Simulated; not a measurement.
Computed with an electronic-structure code on PBE0-D4/def2-TZVP structures; ΔE is electronic, products minus reactants. CCSD(T)/CBS is the MP2 limit (def2-TZVPP, def2-QZVPP) plus CCSD(T) − MP2 in def2-TZVPP, frozen cores. DFT in def2-TZVPP. Scalar relativity is left out up to krypton. Each species was taken in one conformer, which may not be the lowest.

`C[SiH2]S[SiH](C)Cl` + `O[CH2][ZnH]` → `CO[CH2][ZnH]` + `C[SiH2]S[SiH2]Cl`  (substitution at a C–Si bond)

`C[SiH2]S[SiH](C)Cl`:

```xyz
15

C    -1.240    0.660   -2.327
Si    0.283    0.892   -1.285
S     1.192   -0.995   -0.790
Si    0.299   -1.373    1.098
C     0.901   -0.245    2.441
Cl   -1.760   -1.198    1.001
H    -1.659    1.631   -2.605
H    -1.996    0.097   -1.776
H    -0.999    0.113   -3.241
H    -0.030    1.625   -0.031
H     1.327    1.642   -2.030
H     0.600   -2.793    1.394
H     0.428   -0.507    3.390
H     0.669    0.796    2.212
H     1.984   -0.345    2.546
```

`O[CH2][ZnH]`:

Cartesian coordinates in Å:
```
O 0.474 1.273 0.654
C 0.398 -0.145 0.455
Zn -0.578 -0.637 -1.189
H -0.403 1.594 0.871
H 0.017 -0.647 1.354
H 1.435 -0.480 0.351
H -1.343 -0.958 -2.496
```

`CO[CH2][ZnH]`:

```xyz
10

C     0.347   -1.542    0.416
O     0.636   -0.295   -0.152
C    -0.446    0.613   -0.040
Zn    0.118    2.297   -0.879
H     1.224   -2.180    0.289
H     0.122   -1.451    1.489
H    -0.515   -2.016   -0.075
H    -0.714    0.760    1.019
H    -1.345    0.201   -0.527
H     0.573    3.614   -1.541
```

`C[SiH2]S[SiH2]Cl`:

Z-matrix (Å, degrees):
```
C
Si 1 1.861
H 1 1.092 2 110.6
H 1 1.092 2 110.5 3 -119.9
H 1 1.093 2 110.4 3 120.1
S 2 2.151 1 111.6 3 60.7
H 2 1.484 1 111.5 3 179.5
H 2 1.491 1 110.7 3 -59.0
Si 6 2.121 2 94.3 1 -94.5
Cl 9 2.050 6 108.2 2 165.3
H 9 1.483 6 110.9 2 47.0
H 9 1.480 6 111.7 2 -76.3
```

```csv
level,ΔE (kcal/mol),difference from CCSD(T)/CBS
PBE-D4,21.3,0.3
ωB97X-V,19.5,-1.5
B2PLYP,19.3,-1.7
PBE,20.0,-1.0
CCSD/def2-TZVPP,19.3,-1.7
HF/def2-QZVPP,15.7,-5.3
MP2/def2-QZVPP,22.0,1.0
SCS-MP2/def2-QZVPP,20.1,-0.9
HF/CBS(def2),15.7,-5.3
CCSD/CBS(def2),20.6,-0.4
CCSD(T)/CBS,21.0,0
```

Largest T1 diagnostic among the species: 0.014.

The D4 term adds +2.1 kcal/mol with B3LYP and +1.2 kcal/mol with PBE0; it sums over pairs of atoms, weighted by their polarisabilities, and B3LYP, whose exchange is more repulsive, gets the larger term. In def2-TZVPP, CCSD(T) changes the Hartree–Fock value by +3.9 kcal/mol (the triples alone add +0.4 kcal/mol) and MP2 by +5.4 kcal/mol.

B3LYP here is the variant with VWN-RPA as its local correlation; programs differ in this.

Wall-clock times of runs on species here (7 to 15 atoms): PBE-D4/def2-TZVPP single point (4 runs), 1.9 to 5.5 s each on 2 to 4 threads, plus one NVIDIA H100 GPU for one of the runs; wB97X-V/def2-TZVPP single point (4 runs), 6 to 11 s each on 2 to 4 threads, plus one NVIDIA H100 GPU for one of the runs; PBE0-D4/def2-TZVP relaxation (4 runs), 22 to 70 s each on 2 to 4 threads, plus one NVIDIA H100 GPU for one of the runs; PBE0-D4/def2-TZVP vibrational analysis (2 runs), 85 to 98 s each on 2 to 4 threads. They ran on various AMD EPYC, Arm Neoverse and Intel Xeon processors. The hosts and some GPUs were shared, so the times are rough. The program was a development build.
